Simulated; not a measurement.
Isolated molecules relaxed with PBE0-D4/def2-TZVP; ΔE leaves out vibrations. CCSD(T)/CBS adds triple-zeta CCSD(T) − MP2 to the extrapolated MP2 energy (def2 sets, frozen cores). This one scheme is used for every species. DFT in def2-TZVPP. def2 core potentials past Kr. For I outer-core shells are correlated without core-valence functions, which leaves a few kJ/mol of doubt a bond. Each species was taken in one conformer, which may not be the lowest.

`C=C[SiH2]O[SiH2]F` + HI → `C=C[SiH2]I` + `O[SiH2]F`  (ligand exchange at the Si–O bond)

CCSD(T)/CBS gives +17.7 kJ/mol.

(1) Another level gave +18.4 kJ/mol. Which?
A. BLYP-D4/def2-TZVPP
B. BHLYP-D4/def2-TZVPP
C. r2SCANh-D4/def2-TZVPP
D. PBE-QIDH/def2-TZVPP

Largest T1 diagnostic among the species: 0.012.

Results:

(1) C. r2SCANh-D4 18.4, BLYP-D4 24.5, PBE-QIDH 13.6, BHLYP-D4 29.5 kJ/mol.

At CCSD(T), def2-SVP lies +9.8 kJ/mol from the extrapolated value and def2-TZVPP +7.8 kJ/mol. From BLYP to BHLYP (50 % exact exchange), in def2-TZVPP and without D4, ΔE moves by +8.1 kJ/mol. In def2-TZVPP, CCSD(T) changes the Hartree–Fock value by −9.5 kJ/mol (the triples alone add −3.0 kJ/mol) and MP2 changes it by −19.1 kJ/mol.

CCSD(T)/CBS has its own doubt, a few kJ/mol and more with outer-core shells, so smaller differences from it don't rank the levels.

Wall times of runs on species here (2 to 13 atoms): BLYP-D4/def2-TZVPP single point (4 runs), 0.3 to 2.3 s each on 2 to 4 threads, plus one NVIDIA H100 GPU for one of the runs; PBE0-D4/def2-TZVP vibrational analysis (4 runs), 3.6 s to 1.8 min each on 2 to 4 threads, plus one NVIDIA H100 GPU for one of the runs. The processor wasn't recorded. Some GPUs were shared, and the program was a development build.
